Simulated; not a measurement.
`B[BH][GeH3]` + `C=C[O][AlH2]` → `[AlH2][BH][GeH3]` + `BOC=C` at 700 K and 1 bar (redistribution).

Computed with an electronic-structure code on PBE0-D4/def2-TZVP structures; ΔE is electronic, products minus reactants. CBS: MP2 limit from def2 TZ/QZ plus the TZ coupled-cluster correction, frozen cores. For Ge outer-core shells are correlated without core-valence functions, which leaves a few kJ/mol of doubt a bond. Scalar relativity is left out up to krypton. One conformer a species, not always the lowest.

```json
{"species": "`B[BH][GeH3]`", "CCSD(T)/CBS energy (Eh)": "-2129.23902", "H − E (kJ/mol)": "212.0", "S (J/(mol·K))": "430.8"}
{"species": "`C=C[O][AlH2]`", "CCSD(T)/CBS energy (Eh)": "-396.30521", "H − E (kJ/mol)": "223.7", "S (J/(mol·K))": "414.7"}
{"species": "`[AlH2][BH][GeH3]`", "CCSD(T)/CBS energy (Eh)": "-2346.45558", "H − E (kJ/mol)": "199.8", "S (J/(mol·K))": "463.1"}
{"species": "`BOC=C`", "CCSD(T)/CBS energy (Eh)": "-179.07799", "H − E (kJ/mol)": "238.0", "S (J/(mol·K))": "372.9"}
```

H − E and S are ideal-gas, rigid-rotor, harmonic terms from PBE0-D4/def2-TZVP, for one conformer and one mirror image of each species. 1 Eh = 2625.50 kJ/mol, R = 8.31446 J/(mol·K).

Question: By hand: ΔE, ΔH, ΔS and ΔG.

Answer: ΔE = (-2346.45558) + (-179.07799) − (-2129.23902) − (-396.30521) = 0.01066 Eh = 28.0 kJ/mol. Δ(H − E) = 199.8 + 238.0 − 212.0 − 223.7 = 2.1, so ΔH = 30.1 kJ/mol. ΔS = 463.1 + 372.9 − 430.8 − 414.7 = -9.5 J/(mol·K). ΔG = 30.1 − 700 × (-9.5)/1000 = 36.8 kJ/mol.

Question: By hand: the equilibrium constant, and the temperature at which ΔG would vanish if ΔH and ΔS stayed fixed.

Answer: log₁₀ K = −ΔG/(RT ln 10) = -2.7. ΔH and −TΔS have one sign here, so there is no such temperature.

The number of gas molecules stays the same, so ΔS is small and ΔH decides. A doubt of 5 kJ/mol in ΔE shifts log₁₀ K by 0.4 here. Other conformers and mirror images would add mixing entropy, several J/(mol·K) or more a flexible species. Modes under 60 cm⁻¹, often nearly free rotors, make the harmonic entropy too high. These are equilibria of isolated gas molecules and say nothing of rates. Largest T1 diagnostic: 0.014 (customary marks: 0.02 for closed shells, 0.045 for open ones).

ΔS is within the doubt of such terms, so its sign, and with it that verdict, could turn.

Wall-clock times of runs on species here (9 atoms): PBE0-D4/def2-TZVP relaxation (4 runs), 6 to 62 s each; PBE0-D4/def2-TZVP vibrational analysis (4 runs), 33 s to 2.4 min each. They ran on 2 to 4 threads of AMD EPYC 7B13 or Arm Neoverse V1 (where recorded). Some hosts were shared, so the times are rough. The program was a development build.
